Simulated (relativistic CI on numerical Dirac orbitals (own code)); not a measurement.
Inner-shell lines of Si

Computed by Dirac-Coulomb-Breit CI, KLI orbitals optimised for each configuration, model QED, valence Slater integrals scaled by 0.85 (own radial code, finite nucleus).

Configuration list (outside the closed core 2s2 2p6): 1s2 3s2 3p2, 1s 3s2 3p3, 1s 3s2 3p2 4p, 1s 3s 3p4, 1s2 3s 3p3, 1s 3s 3p3 4p. Levels of other configurations are missing.

The table holds the strongest lines. The upper levels have an inner-shell vacancy. Auger decay, open to those above the ionisation limit, is not computed, and radiative decays to configurations outside the model are missing too. Absolute energies can be off by a few tenths of a per cent, so close lines can change order. LS names give the leading component, which can be well under half, for lower levels too. Brackets number the levels in order of energy.

| E (eV) | Upper | Lower | A (s⁻¹) | gA (s⁻¹) |
| --- | --- | --- | --- | --- |
| 1838.68 | 1s 3s2 3p3 3S°_1 [17] | 1s2 3s2 3p2 3P_2 [3] | 2.56e+12 | 7.68e+12 |
| 1838.70 | 1s 3s2 3p3 3S°_1 [17] | 1s2 3s2 3p2 3P_1 [2] | 1.55e+12 | 4.66e+12 |
| 1838.71 | 1s 3s2 3p3 3S°_1 [17] | 1s2 3s2 3p2 3P_0 [1] | 5.21e+11 | 1.56e+12 |
| 1838.94 | 1s 3s2 3p3 1P°_1 [25] | 1s2 3s2 3p2 1S_0 [5] | 1.53e+12 | 4.58e+12 |
| 1839.23 | 1s 3s2 3p3 1D°_2 [21] | 1s2 3s2 3p2 1D_2 [4] | 3.44e+12 | 1.72e+13 |
| 1839.77 | 1s 3s2 3p3 3D°_3 [18] | 1s2 3s2 3p2 3P_2 [3] | 1.12e+12 | 7.87e+12 |
| 1839.78 | 1s 3s2 3p3 3D°_2 [20] | 1s2 3s2 3p2 3P_2 [3] | 2.54e+11 | 1.27e+12 |
| 1839.80 | 1s 3s2 3p3 3D°_1 [19] | 1s2 3s2 3p2 3P_1 [2] | 4.51e+11 | 1.35e+12 |
| 1839.80 | 1s 3s2 3p3 3D°_2 [20] | 1s2 3s2 3p2 3P_1 [2] | 8.66e+11 | 4.33e+12 |
| 1839.81 | 1s 3s2 3p3 3D°_1 [19] | 1s2 3s2 3p2 3P_0 [1] | 6.40e+11 | 1.92e+12 |
| 1840.27 | 1s 3s2 3p3 1P°_1 [25] | 1s2 3s2 3p2 1D_2 [4] | 1.91e+12 | 5.74e+12 |
| 1840.82 | 1s 3s2 3p3 3P°_1 [22] | 1s2 3s2 3p2 3P_2 [3] | 4.86e+11 | 1.46e+12 |
| 1840.82 | 1s 3s2 3p3 3P°_2 [23] | 1s2 3s2 3p2 3P_2 [3] | 8.59e+11 | 4.29e+12 |
| 1840.84 | 1s 3s2 3p3 3P°_1 [22] | 1s2 3s2 3p2 3P_1 [2] | 2.82e+11 | 8.45e+11 |
| 1840.84 | 1s 3s2 3p3 3P°_2 [23] | 1s2 3s2 3p2 3P_1 [2] | 2.55e+11 | 1.28e+12 |
| 1840.84 | 1s 3s2 3p3 3P°_0 [24] | 1s2 3s2 3p2 3P_1 [2] | 1.11e+12 | 1.11e+12 |
| 1840.85 | 1s 3s2 3p3 3P°_1 [22] | 1s2 3s2 3p2 3P_0 [1] | 3.47e+11 | 1.04e+12 |
| 1842.16 | 1s 3s 3p4 5P_3 [26] | 1s2 3s 3p3 5S°_2 [6] | 1.06e+12 | 7.39e+12 |
| 1842.18 | 1s 3s 3p4 5P_2 [27] | 1s2 3s 3p3 5S°_2 [6] | 1.05e+12 | 5.25e+12 |
| 1842.19 | 1s 3s 3p4 5P_1 [28] | 1s2 3s 3p3 5S°_2 [6] | 1.05e+12 | 3.15e+12 |

Time and hardware: the run behind this needed 0.58 s of wall time on one thread (processor not recorded).
